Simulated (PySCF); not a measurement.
PySCF job for Ga(H)2(Me)(PH3) (CH₈GaP), SMILES P.[CH3][GaH2] (of its parts, which are bonded in the computed structure), neutral, multiplicity 1, PBE/pcSseg-1. Coordinates come from a r2SCAN-D4/def2-SVP optimisation. The structure was generated by enumeration; whether it is a known compound was not checked.

```python
import numpy as np
from pyscf import gto, scf, dft
from pyscf.prop.nmr import rks as nmr

mol = gto.M(
    atom='''
    Ga   -0.47893818   -0.63282611    0.00000000
    H    -1.29207704   -0.56799344    1.34944924
    H    -1.29207703   -0.56799345   -1.34944925
    C     1.30975489   -1.49148444    0.00000000
    H     1.17553980   -2.58666038   -0.00000000
    H     1.90000950   -1.23770832   -0.89500218
    H     1.90000950   -1.23770831    0.89500219
    P     0.22326301    1.81903580    0.00000000
    H     1.01053520    2.32419784    1.06910683
    H     1.01053520    2.32419784   -1.06910684
    H    -0.77286624    2.83064718   -0.00000001
    ''',
    basis='pcSseg-1',
    charge=0,
    spin=0,
    max_memory=1600,
    verbose=3,
)
mf = dft.RKS(mol, xc='pbe')
mf.grids.level = 3
mf.conv_tol = 1e-10
mf.max_cycle = 100
mf.kernel()
n = nmr.NMR(mf)
n.verbose = 2
n.max_cycle_cphf = 60
sigma = n.kernel()
print('atom   isotropic/ppm   span/ppm')
for i, s in enumerate(sigma):
    w = np.linalg.eigvalsh((s + s.T) / 2)
    print(f'{mol.atom_symbol(i):2s}{i + 1:3d} {w.mean():14.3f} {w[2] - w[0]:11.3f}')
```

It prints:

```
converged SCF energy = -2308.36465083618
atom   isotropic/ppm   span/ppm
Ga  1       1434.189     208.014
H   2         26.823      16.572
H   3         26.823      16.572
C   4        189.692       6.133
H   5         31.332      12.997
H   6         31.398      12.006
H   7         31.398      12.006
P   8        511.671       7.073
H   9         28.001      11.186
H  10         28.001      11.186
H  11         27.862      11.764
```

The calculation finished and met its thresholds.

Cost: around 23 core-seconds (rough).
